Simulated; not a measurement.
Born–Oppenheimer molecular dynamics of CH5As (7 atoms, charge 0, multiplicity 1). It starts at the highest image of a converged band. Of that band: Neighbouring images differ by up to 1.7 eV, so the band resolves the path poorly. A vibrational analysis at the climbing image gives one clearly imaginary mode, 1019i cm⁻¹: a first-order saddle point.

Level of theory: RKS r2SCAN-D4/def2-TZVP.

```
ensemble                      : NVE (velocity Verlet)
time step                     : 0.5 fs
steps asked                   : 200
starting velocities drawn for : 100 K
seed                          : 9192
```

First frame:

```xyz
7
Properties=species:S:1:pos:R:3
C -0.551 -0.787 -0.317
As 0.493 0.550 0.407
H -0.285 -1.762 0.068
H 1.346 -0.545 -0.351
H -1.545 -0.669 -0.737
H -0.071 1.530 1.524
H 0.675 1.614 -0.641
```

Q: What does the run give?

A: The run went to its last step.

```
steps done                                               : 200
time covered                                             : 100 fs
mean temperature over the second half                    : 3042 K
spread of the potential energy over the second half      : 63.0 meV per atom
mean potential energy of the second half above the start : -272.2 meV per atom
```

The conserved energy stayed within 3.4 meV per atom of its start (net change -0.17 meV per atom), so there is no drift, though single steps change it by up to 23 meV in the whole system, a sign of fast motions only just resolved. The kinetic energy rose, since the run started high on the potential surface and went downhill. A run of 0.1 ps of so small a system gives no equilibrium averages. The orbitals stay closed-shell, which can raise the energy where a bond breaks towards radicals; this wasn't checked here.

Q: What happens to the structure?

A: Between its relaxed ends the band would form As2–H4 and break C1–H4. These pairs go: As2–H4 1.58 → 2.82 Å, C1–H4 1.91 → 1.22 Å. In the last frame they stand as before the step (other bonds may differ from the relaxed reactants and products). These pairs come and go: their bonding changes 12 times, last at 86 of 100 fs, so the outcome isn't settled. It ends as one piece, CH5As. Pairs count as bonded within 1.25 times the sum of covalent radii (0.12 Å more for H–H). Another seed would give other details.

Q: How do temperature and energy run in time?

A: 
```csv
time (fs),T (K),potential energy less start (eV),conserved less start (meV/atom)
0,100,0.000,0.00
5,59,0.027,0.04
10,161,-0.039,0.07
15,1392,-0.832,0.42
20,5059,-3.206,-0.17
25,3116,-1.949,0.10
30,4285,-2.717,-1.67
35,2827,-1.771,-1.21
40,2506,-1.556,-0.11
45,3423,-2.148,-0.09
50,2057,-1.264,0.06
55,3493,-2.210,-2.37
60,2684,-1.672,-0.31
65,2323,-1.436,0.11
70,3047,-1.907,-0.41
75,3337,-2.092,0.08
80,3200,-2.002,0.20
85,2484,-1.542,-0.26
90,3476,-2.194,-1.65
95,4612,-2.930,-1.99
100,3508,-2.203,-0.17
```

Run time: 2.3 min on 2 threads of AMD EPYC 9R45 (Zen 5), on a shared host, peak memory 0.2 GiB.
